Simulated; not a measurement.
Values are calculated unless marked as measured or tabulated.
Kinetic energies: the exact non-interacting value of the Kohn-Sham orbitals and orbital-free approximations, as 100 (|E| - |E exact|)/|E exact|, negative where the magnitude is too small. Species: Fe3+ [Ar] 3d5; Kr3+ [Ar] 3d10 4s2 4p3; Hg [Hg]; Ba2+ [Xe]; P [Ne] 3s2 3p3. Level of theory: non-relativistic Kohn-Sham, r2SCAN, spin-polarised, spherical densities, point nucleus; meta-GGA in the generalised Kohn-Sham scheme (a radial shooting solver on a logarithmic mesh with Libxc functionals). Every spin shell is full or empty, so the densities are truly spherical. Functionals are evaluated on that one density, not self-consistently.

functional	Fe3+	Kr3+	Hg	Ba2+	P
exact (hartree)	1260.74	2749.62	18408.9	7883.13	340.798
Thomas-Fermi	-6.52	-5.87	-4.61	-5.14	-7.34
von Weizsacker	-47.80	-53.54	-64.58	-59.93	-38.04
TF + vW	+45.68	+40.59	+30.80	+34.93	+54.62
TF + vW/5	+3.92	+3.42	+2.47	+2.87	+5.06
Perdew 92	-0.71	-0.70	-0.67	-0.68	-0.44
Thakkar	-0.36	-0.47	-0.78	-0.63	+0.04
LKT	+25.22	+21.88	+15.92	+18.37	+31.46
DePristo-Kress	-0.05	-0.06	-0.19	-0.13	+0.10
Ernzerhof	-0.27	-0.36	-0.47	-0.43	+0.20

Run times: 5 timed runs behind this took 0.21 to 0.45 s of wall time each (median 0.25 s), on one thread (processor not recorded).
